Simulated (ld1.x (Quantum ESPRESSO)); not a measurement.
## Building the PAW potential for Ca (PBE, scalar-relativistic).

The input file (ld1.x (Quantum ESPRESSO) 7.5):

```
&input
   title='Ca', zed=20., rel=1, dft='PBE', iswitch=3,
   config='[Ar] 3d0 4s2 4p0',
   nld=3, rlderiv=3.20, eminld=-5.0, emaxld=5.0, deld=0.02
 /
 &inputp
   pseudotype=3, lpaw=.true., tm=.true., lloc=-2, rcloc=1.90,
   nlcc=.true., new_core_ps=.true.,
   which_augfun='PSQ', rmatch_augfun_nc=.true.,
   file_pseudopw='Ca.UPF', file_wfcaegen='ae.wfc', file_wfcncgen='nc.wfc', file_beta='beta', file_chi='chi', file_wfcusgen='us.wfc'
 /
6
3S  1  0   2.00   0.00  1.70  2.00  0.0
4S  2  0   2.00   0.00  1.70  2.00  0.0
3P  2  1   6.00   0.00  1.75  2.10  0.0
4P  3  1   0.00   0.00  1.75  2.10  0.0
3D  3  2   0.00   0.00  2.15  2.95  0.0
3D  3  2   0.00   1.35  2.15  2.95  0.0
 &test
   configts(1)='3s2 3p6 3d0 4s2 4p0'
 /
```

Command:

```bash
ld1.x < Ca.in > Ca.out
```

Output (shortened: banner, matrices, multipoles, cross overlaps and the repeated all-electron block are left out):

```
Program LD1 v.7.5
     --------------------------- All-electron run ----------------------------

     Ca
     scalar relativistic calculation

     atomic number is 20.00
     dft =PBE   lsd =0 sic =0 latt =0  beta=0.20 tr2=1.0E-14
     Exchange-correlation= PBE
                           (   1   4   3   4   0   0   0)
     mesh =1169 r(mesh) =  99.90979 a.u. xmin = -7.00 dx = 0.01250
     1 Ry =  13.60569312 eV, c = 137.03599908

     n l     nl                  e(Ry)          e(Ha)          e(eV)
     1 0     1S 1( 2.00)      -290.2763      -145.1381     -3949.4098
     2 0     2S 1( 2.00)       -30.4557       -15.2279      -414.3711
     2 1     2P 1( 6.00)       -24.6029       -12.3014      -334.7390
     3 0     3S 1( 2.00)        -3.4612        -1.7306       -47.0917
     3 1     3P 1( 6.00)        -2.0586        -1.0293       -28.0081
     3 2     3D 1( 0.00)        -0.1431        -0.0715        -1.9466
     4 0     4S 1( 2.00)        -0.2768        -0.1384        -3.7662
     4 1     4P 1( 0.00)        -0.1031        -0.0515        -1.4026

     final scf error:  2.2E-15 reached in  24 iterations

     Etot =   -1360.652303 Ry,    -680.326152 Ha,  -18512.617684 eV

     Ekin =    1369.896479 Ry,     684.948239 Ha,   18638.391102 eV
     Encl =   -3231.492647 Ry,   -1615.746324 Ha,  -43966.697284 eV
     Eh   =     572.906199 Ry,     286.453100 Ha,    7794.785934 eV
     Exc  =     -71.962334 Ry,     -35.981167 Ha,    -979.097437 eV

     normalization and overlap integrals

     s(1S/1S) =  1.000000  <r> =   0.0768  <r2> =    0.0079  r(max) =   0.0500
     s(2S/2S) =  1.000000  <r> =   0.3643  <r2> =    0.1572  r(max) =   0.2987
     s(2P/2P) =  1.000000  <r> =   0.3278  <r2> =    0.1330  r(max) =   0.2477
     s(3S/3S) =  1.000000  <r> =   1.1560  <r2> =    1.5427  r(max) =   0.9918
     s(3P/3P) =  1.000000  <r> =   1.2711  <r2> =    1.9075  r(max) =   1.0427
     s(3D/3D) =  1.000000  <r> =   2.3741  <r2> =    7.9611  r(max) =   1.2735
     s(4S/4S) =  1.000000  <r> =   4.0202  <r2> =   18.5504  r(max) =   3.4187
     s(4P/4P) =  1.000000  <r> =   5.4077  <r2> =   34.0718  r(max) =   4.3897

     ------------------------ End of All-electron run ------------------------

     --------------------- Generating PAW atomic setup --------------------

      Generating local potential from pseudized AE potential:
      Matching radius rcloc =   1.9000
      Enforcing V''(0)=0 (lloc=-2)

      Local pseudo, rcloc= 1.924 Estimated cut-off energy=     8.63 Ry

      Computing core charge for nlcc:

       r > 0.61 : true rho core
      Core charge pseudized with two Bessel functions
      Integrated core pseudo-charge :   5.82
      Wfc-us  3S rcutus= 2.022  Estimated cut-off energy=    13.40 Ry
      Wfc-us  4S rcutus= 2.022  Estimated cut-off energy=    27.59 Ry
      Wfc-us  3P rcutus= 2.126  Estimated cut-off energy=    18.66 Ry
      Wfc-us  4P rcutus= 2.126  Estimated cut-off energy=    35.02 Ry
      Wfc-us  3D rcutus= 2.943  Estimated cut-off energy=    13.23 Ry
      Wfc-us  3D rcutus= 2.943  Estimated cut-off energy=    12.24 Ry

     Required augmentation: PSQ   radius:    2.950000

     Q pseudized with Bessel functions
     Expected ecutrho=     139.6688 due to l1=  1   l2=  2

     Estimated PAW energy = -133.381265 Ryd

     ------------------- End of pseudopotential generation -------------------

     Computing logarithmic derivative in   3.19165
     Computing logarithmic derivative in   3.19165
     Computing the partial wave expansion
     R is outside the sphere for l=    0 j= 0.00
     R is outside the sphere for l=    0 j= 0.00
     R is outside the sphere for l=    1 j= 0.00
     R is outside the sphere for l=    1 j= 0.00
     R is outside the sphere for l=    2 j= 0.00
     R is outside the sphere for l=    2 j= 0.00

     ---------------------- Testing the pseudopotential ----------------------

     Ca
     scalar relativistic calculation

     atomic number is 20.00   valence charge is 10.00
     dft = SLA  PW   PBX  PBC   lsd =0 sic =0 latt =0  beta=0.20 tr2=1.0E-14
     mesh =1169 r(mesh) =  99.90979 xmin = -7.00 dx = 0.01250

     n l     nl             e AE (Ry)        e PS (Ry)    De AE-PS (Ry)
     1 0     3S   1( 2.00)       -3.46117       -3.46114       -0.00003
     2 1     3P   1( 6.00)       -2.05856       -2.05853       -0.00003
     3 2     3D   1( 0.00)       -0.14307       -0.14306       -0.00001
     2 0     4S   1( 2.00)       -0.27681       -0.27681       -0.00000
     3 1     4P   1( 0.00)       -0.10309       -0.10309       -0.00000

     eps = 6.1E-15  iter =  4

     Etot =   -1360.652303 Ry,    -680.326152 Ha,  -18512.617684 eV
     Etotps =  -133.381260 Ry,     -66.690630 Ha,   -1814.744487 eV

     Ekin =      89.324248 Ry,      44.662124 Ha,    1215.318305 eV
     Encl =    -207.528146 Ry,    -103.764073 Ha,   -2823.564265 eV
     Ehrt =      56.785041 Ry,      28.392520 Ha,     772.599840 eV
     Ecxc =     -71.962403 Ry,     -35.981201 Ha,    -979.098367 eV
     (Ecc =     -19.030982 Ry,      -9.515491 Ha,    -258.929694 eV)

     ---------------------- End of pseudopotential test ----------------------
```

Generation and configuration tests took about 1.4 s on one core of a shared server CPU.
